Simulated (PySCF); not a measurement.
Choosing a molecule for a target property.

All species are isolated and taken at one optimised geometry, non-relativistic unless stated; the electronic structure was computed with PySCF and density fitting.

Dipoles, sizes and rotational constants follow the conformer. The torsions of the flexible species, by atom-mapped SMILES:
- `[CH3:1][c:2]1[cH:3][cH:4][c:5]([C:6](=[O:7])[F:8])[cH:9][cH:10]1`: C4–C5–C6–O7 0°
- `[CH2:1]=[C:2]=[C:3]([C:4]#[C:5][SiH2:6][CH3:7])[C:8](=[O:9])[OH:10]`: C2–C3–C8–O9 1°, H–O10–C8–C3 180°
- `[CH3:1][c:2]1[n:3][n:4][cH:5][n:6]1[C:7]([CH3:8])([CH3:9])[CH3:10]`: C5–N6–C7–C8 105°
- `[CH3:1][O:2][C@@:3]([CH3:4])([CH2:5][C:6]#[N:7])[SiH2:8][NH2:9]`: C1–O2–C3–C4 -52°, O2–C3–C5–C6 175°, O2–C3–Si8–N9 -56°, H–N9–Si8–C3 -179°, H–N9–Si8–C3 46°
- `[CH3:1][CH2:2][CH2:3][C:4](=[O:5])[O:6][CH3:7]`: C1–C2–C3–C4 -65°, C2–C3–C4–O5 -60°, C3–C4–O6–C7 -179°
- `[CH2:1]=[c:2]1[o:3][c:4](=[CH2:5])[c:6]([CH:7]=[O:8])[c:9]1[SiH3:10]`: C4–C6–C7–O8 180°
- `[CH3:1][c:2]1[cH:3][n:4][n:5]([C:6]([CH3:7])([CH3:8])[CH3:9])[n:10]1`: N4–N5–C6–C7 149°
- `[CH3:1][Si@@H:2]([CH2:3][SiH3:4])[S:5][Si@@H:6]([F:7])[SiH3:8]`: C1–Si2–C3–Si4 53°, C1–Si2–S5–Si6 50°, Si2–S5–Si6–F7 33°

Problem. Wanted: HOMO–LUMO gap between 5.7 eV and 8.2 eV (PBE0/pcSseg-1) and HOMO energy above -7 eV (PBE0/pcSseg-1), at GFN2-xTB geometries. Which candidate meets both?
A. `Cc1ccc(C(=O)F)cc1`
B. `Cc1nncn1C(C)(C)C`
C. `CCCC(=O)OC`
D. `CO[C@@](C)(CC#N)[SiH2]N`
E. `C=c1oc(=C)c(C=O)c1[SiH3]`
F. `C=C=C(C#C[SiH2]C)C(=O)O`

Solution. B. Computed values:
| species | HOMO–LUMO gap | HOMO energy |
| --- | --- | --- |
| C=c1oc(=C)c(C=O)c1[SiH3] | 3.50 eV | -6.43 eV |
| C=C=C(C#C[SiH2]C)C(=O)O | 5.48 eV | -7.22 eV |
| Cc1ccc(C(=O)F)cc1 | 5.90 eV | -7.76 eV |
| Cc1nncn1C(C)(C)C | 7.50 eV | -6.89 eV |
| CO[C@@](C)(CC#N)[SiH2]N | 8.07 eV | -7.47 eV |
| CCCC(=O)OC | 8.28 eV | -7.90 eV |

Problem. Wanted: dipole moment between 1.3 D and 6 D (PBE0/pcSseg-1) and smallest rotational constant below 1.2 GHz (GFN2-xTB), at GFN2-xTB geometries. Which candidate meets both?
A. `C[Si@@H](C[SiH3])S[Si@@H](F)[SiH3]`
B. `CCCC(=O)OC`
C. `Cc1ccc(C(=O)F)cc1`
D. `C(C)(n1cnnc1C)(C)C`
E. `C=C=C(C#C[SiH2]C)C(=O)O`
F. `Cc1cnn(C(C)(C)C)n1`

Solution. C. Computed values:
```csv
species,dipole moment,smallest rotational constant
Cc1cnn(C(C)(C)C)n1,0.34 D,0.828 GHz
C[Si@@H](C[SiH3])S[Si@@H](F)[SiH3],0.67 D,0.338 GHz
C=C=C(C#C[SiH2]C)C(=O)O,0.93 D,0.414 GHz
CCCC(=O)OC,1.74 D,1.495 GHz
Cc1ccc(C(=O)F)cc1,4.81 D,0.653 GHz
C(C)(n1cnnc1C)(C)C,6.55 D,0.927 GHz
```

Cost: 8 timed runs behind this (PBE0/pcSseg-1 NMR shielding; inputs of 17 to 23 atoms) took 32 s to 2 min of wall time each (median 68 s), on one thread of Arm Neoverse N1 or Arm Neoverse V2 (where recorded). Some hosts were shared, so the times are rough.
